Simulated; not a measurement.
Am17+, 78 electrons, occupied as [Xe] 4f14 5d10.

All-electron calculation, Dirac Kohn-Sham, PBE, spin-unpolarised, spherical densities, finite nucleus; Fermi nuclear charge, rms radius 5.9048 fm. Program: a radial shooting solver on a logarithmic mesh with Libxc functionals.

Energy parts (eV):
part                       energy
total                  -827585.48
kinetic                1030553.45
electron-nucleus      -2125716.52
Hartree                 281069.89
exchange-correlation    -13492.31

Orbitals (lengths in bohr, moments of r in powers of bohr; <r^-3> diverges for s and p1/2):
| orbital | occ. | eigenvalue (eV) | <r^-3> | <r^4> | small-component weight |
|---|---|---|---|---|---|
| 1s1/2 | 2 | -125407.3 | - | 1.653e-07 | 1.37e-01 |
| 2s1/2 | 2 | -23977.37 | - | 0.00002204 | 3.26e-02 |
| 2p1/2 | 2 | -23186.81 | - | 0.00001244 | 3.28e-02 |
| 2p3/2 | 4 | -18692.63 | 39730 | 0.00002484 | 2.73e-02 |
| 3s1/2 | 2 | -6359.452 | - | 0.0007819 | 1.12e-02 |
| 3p1/2 | 2 | -5992.718 | - | 0.0006576 | 1.12e-02 |
| 3p3/2 | 4 | -4948.231 | 9999 | 0.001086 | 9.61e-03 |
| 3d3/2 | 4 | -4363.112 | 1785 | 0.0006817 | 9.50e-03 |
| 3d5/2 | 6 | -4155.042 | 1347 | 0.0007855 | 9.11e-03 |
| 4s1/2 | 2 | -1888.926 | - | 0.01553 | 4.14e-03 |
| 4p1/2 | 2 | -1720.689 | - | 0.01564 | 4.04e-03 |
| 4p3/2 | 4 | -1443.043 | 2696 | 0.02451 | 3.43e-03 |
| 4d3/2 | 4 | -1174.307 | 455.4 | 0.02513 | 3.22e-03 |
| 4d5/2 | 6 | -1123.662 | 334.3 | 0.02838 | 3.07e-03 |
| 4f5/2 | 6 | -770.4282 | 84.53 | 0.02807 | 2.73e-03 |
| 4f7/2 | 8 | -756.7938 | 78.80 | 0.02973 | 2.67e-03 |
| 5s1/2 | 2 | -665.4666 | - | 0.2520 | 1.41e-03 |
| 5p1/2 | 2 | -597.2723 | - | 0.2902 | 1.33e-03 |
| 5p3/2 | 4 | -525.4872 | 704.0 | 0.4359 | 1.13e-03 |
| 5d3/2 | 4 | -422.4087 | 106.0 | 0.6103 | 9.61e-04 |
| 5d5/2 | 6 | -410.7391 | 77.82 | 0.6762 | 9.21e-04 |

The highest occupied level is 5d5/2 at -410.74 eV. For comparison, the ionisation energy in NIST's Atomic Spectra Database is 424 eV (theoretical). In exact Kohn-Sham theory the highest level is minus the ionisation energy; the functional's error, spin-orbit coupling or QED terms that a run lacks, the filling of open shells and the uncertainty of a tabulated value can all part the two.

Timing: the run behind this took 0.14 s on one thread (processor not recorded).
